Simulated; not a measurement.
```xyz
15

C    -1.734   -0.174    0.543
C    -0.232   -0.158    0.375
C     0.474    0.613    1.469
O     0.066    0.448   -0.887
Si    1.041   -0.208   -2.008
Cl    3.000   -0.275   -1.371
H    -2.209   -0.741   -0.259
H    -2.008   -0.629    1.498
H    -2.123    0.847    0.521
H     0.138   -1.194    0.371
H     0.262    0.171    2.445
H     0.132    1.650    1.475
H     1.554    0.606    1.313
H     0.974    0.658   -3.199
H     0.667   -1.615   -2.287
```

Charge 0, multiplicity 1.

Q: List the PBE/def2-TZVPP orbital energies in eV. (An estimate is asked.)

A: the program gave: Occupied: -2738.80, -1780.78, -510.55, -270.74, -268.80, -268.74, -249.39, -190.07, -189.93, -189.91, -138.38, -95.17, -95.11, -95.06, -25.66, -20.42, -19.45, -17.21, -14.94, -13.58, -11.77, -11.35, -10.92, -9.79, -9.61, -9.52, -9.38, -8.79, -8.74, -8.02, -7.62, -7.31, -7.01. Lowest empty: -0.30, -0.11, 0.62, 0.81, 1.23, 1.66, 1.78, 2.10.
